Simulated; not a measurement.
What each rung costs, and what it gives

The pair of C$_{2}$H$_{2}$ (SMILES C#C, atoms 1–4) and SiNH$_{5}$ (SMILES [SiH3]N, atoms 5–11), both closed shells, in one local arrangement (a lower one may exist), relaxed at PBE0-D4/def2-TZVP:

```tsv
atom	x (Å)	y (Å)	z (Å)
C1	-0.4791	0.3013	-2.2352
C2	0.6953	0.0684	-2.2022
H3	-1.5218	0.5169	-2.2639
H4	1.7405	-0.1338	-2.1657
Si5	0.0333	0.5042	1.4770
N6	-0.0284	-1.1286	0.9426
H7	0.0806	0.4674	2.9630
H8	1.2560	1.1657	0.9522
H9	-1.1260	1.3598	1.0805
H10	-0.1233	-1.3152	-0.0436
H11	-0.5274	-1.8060	1.4954
```

Interaction energies are counterpoise-corrected; the time is that of the whole pair.

Program: an electronic-structure code. Basis: as named in each row. Cores are frozen in the correlated methods. B3LYP uses VWN-RPA correlation. Extrapolation: Hartree–Fock as exp(−7.88 √X), correlation as X^−2.97.

Times are rough, for one single point on 4 threads of a shared host (Arm Neoverse V2).

The estimate by CCSD(T) at an estimated basis limit (MP2 extrapolated from triple and quadruple zeta, plus CCSD(T) − MP2 in triple zeta) is -10.6 kJ/mol.

| method | basis | time (s) | interaction energy (kJ/mol) | method less estimate |
| --- | --- | --- | --- | --- |
| HF | STO-3G | under 1 | 3.7 | 14.3 |
| PBE-D4 | STO-3G | under 1 | -6.6 | 4.0 |
| SPW92 | def2-SVP | under 1 | -15.3 | -4.7 |
| B3LYP-D4 | 6-31G | under 1 | -11.3 | -0.7 |
| PBE-D4 | def2-SVP | under 1 | -11.8 | -1.2 |
| PBE0-D4 | def2-SVP | under 1 | -11.4 | -0.8 |
| PBE-D4 | def2-TZVPPD | 2 | -12.2 | -1.6 |
| revPBE-D4 | def2-TZVPPD | 2 | -11.3 | -0.7 |
| CCSD(T) | def2-SVP | 2 | -3.9 | 6.8 |
| BLYP-D4 | def2-TZVPPD | 2 | -10.8 | -0.2 |
| PBE0-D4 | def2-TZVPPD | 2 | -11.7 | -1.1 |
| wB97M-V | def2-SVP | 2 | -10.5 | 0.1 |
| B3LYP-D4 | def2-TZVPPD | 2 | -11.3 | -0.7 |
| HSE06-D4 | def2-TZVPPD | 2 | -11.6 | -1.0 |
| r2SCAN-D4 | def2-TZVPPD | 3 | -11.4 | -0.8 |
| B2PLYP | def2-TZVPPD | 6 | -5.3 | 5.3 |
| wB97X-V | def2-TZVPPD | 6 | -10.8 | -0.2 |
| B97M-V | def2-TZVPPD | 7 | -11.3 | -0.7 |
| wB97M-V | def2-TZVPPD | 7 | -11.0 | -0.4 |
| MP2 | def2-QZVPPD | 16 | -11.1 | -0.5 |
| CCSD(T) | def2-TZVPPD | 99 | -9.2 | 1.4 |

T1 diagnostic: at most 0.014.
